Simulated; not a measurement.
Steps of a relaxation of C2H6GeSi, SMILES `C#[C][GeH2][SiH3]` with RKS PBE-D4/def2-SVP.

```sh
$ dft run in.yaml --threads 4 --pin off --events-out ev --progress --plain --max-ram 10444MiB
```

```yaml
crystal:
  periodic: [false, false, false]
  atoms:
    - {symbol: C, position_ang: [-1.483700, 1.025900, -2.048900]}
    - {symbol: C, position_ang: [-0.621900, 0.851400, -1.306500]}
    - {symbol: Ge, position_ang: [0.783900, 0.514300, -0.132300]}
    - {symbol: Si, position_ang: [0.267100, -1.129900, 1.370100]}
    - {symbol: H, position_ang: [-2.332800, 1.253700, -2.741300]}
    - {symbol: H, position_ang: [1.163400, 1.823200, 0.658400]}
    - {symbol: H, position_ang: [2.080800, 0.043900, -0.920500]}
    - {symbol: H, position_ang: [-0.100700, -2.349200, 0.625900]}
    - {symbol: H, position_ang: [-0.979200, -0.675800, 2.176200]}
    - {symbol: H, position_ang: [1.306300, -1.408600, 2.321800]}
basis:
  gaussian: {orbitals: def2-SVP}
hamiltonian: {xc: pbe, dispersion: d4}
relax: {f_tol: 0.03, max_steps: 200}
```

Positions (Å) and forces (eV/Å) along the path, 5 of 5 steps:

```xyz
10
step=1 energy=-66538.1388 eV
C    -1.484    1.026   -2.049   -8.120    1.853   -6.789
C    -0.622    0.851   -1.306    6.489   -1.356    5.434
Ge    0.784    0.514   -0.132    1.714    0.753   -0.021
Si    0.267   -1.130    1.370   -2.021    0.013    0.557
H    -2.333    1.254   -2.741    1.008   -0.347    0.770
H     1.163    1.823    0.658   -0.112   -0.213   -0.278
H     2.081    0.044   -0.920   -0.457    0.256    0.111
H    -0.101   -2.349    0.626   -0.087   -0.508   -0.214
H    -0.979   -0.676    2.176    0.524   -0.223   -0.341
H     1.306   -1.409    2.322    1.063   -0.228    0.771
10
step=2 energy=-66538.6787 eV
C    -1.509    1.039   -2.079    0.008    0.082    0.132
C    -0.575    0.863   -1.295   -0.546    0.140   -0.567
Ge    0.861    0.539   -0.114    0.430    0.109    0.044
Si    0.185   -1.169    1.405   -0.326    0.104    0.083
H    -2.345    1.240   -2.746    0.180   -0.097    0.105
H     1.220    1.879    0.592   -0.072   -0.093    0.043
H     2.102    0.153   -0.979   -0.116   -0.072    0.115
H    -0.158   -2.436    0.684    0.015   -0.065   -0.106
H    -1.024   -0.743    2.213    0.178    0.017   -0.128
H     1.326   -1.415    2.322    0.248   -0.124    0.278
10
step=3 energy=-66538.6987 eV
C    -1.527    1.074   -2.123    0.225    0.018    0.294
C    -0.600    0.888   -1.334   -0.300   -0.007   -0.272
Ge    0.833    0.538   -0.127    0.195   -0.012    0.100
Si    0.226   -1.176    1.437   -0.126    0.022   -0.071
H    -2.351    1.278   -2.794    0.010   -0.039   -0.032
H     1.171    1.858    0.619    0.001   -0.007   -0.037
H     2.067    0.099   -0.963   -0.027    0.038    0.009
H    -0.113   -2.431    0.680   -0.008   -0.012    0.028
H    -0.976   -0.715    2.216    0.005   -0.036    0.011
H     1.353   -1.463    2.392    0.024    0.036   -0.029
10
step=4 energy=-66538.7044 eV
C    -1.525    1.061   -2.103    0.043    0.050    0.130
C    -0.592    0.881   -1.323   -0.076   -0.007   -0.131
Ge    0.852    0.543   -0.123    0.045   -0.014    0.044
Si    0.207   -1.172    1.422   -0.012    0.011   -0.018
H    -2.353    1.256   -2.772    0.010   -0.040   -0.024
H     1.191    1.867    0.613   -0.006   -0.005   -0.006
H     2.085    0.114   -0.963   -0.011    0.003    0.005
H    -0.132   -2.433    0.676    0.006    0.006    0.001
H    -0.994   -0.722    2.209    0.005    0.001   -0.001
H     1.344   -1.446    2.369   -0.004   -0.004    0.000
10
step=5 energy=-66538.7063 eV
C    -1.531    1.060   -2.081    0.002    0.000    0.005
C    -0.576    0.882   -1.329   -0.008   -0.005   -0.001
Ge    0.867    0.547   -0.123    0.011    0.007   -0.002
Si    0.200   -1.166    1.413    0.004    0.000    0.002
H    -2.367    1.225   -2.748    0.002   -0.001    0.002
H     1.200    1.872    0.612   -0.002    0.001    0.001
H     2.102    0.116   -0.957    0.001   -0.002   -0.001
H    -0.137   -2.422    0.658    0.000    0.002    0.000
H    -1.003   -0.711    2.190    0.000    0.000   -0.002
H     1.328   -1.452    2.369   -0.008   -0.001   -0.003
```

Hardware: 4 threads of an Arm Neoverse V1 on a shared host. Wall time 6 s, peak host memory 0.16 GiB.
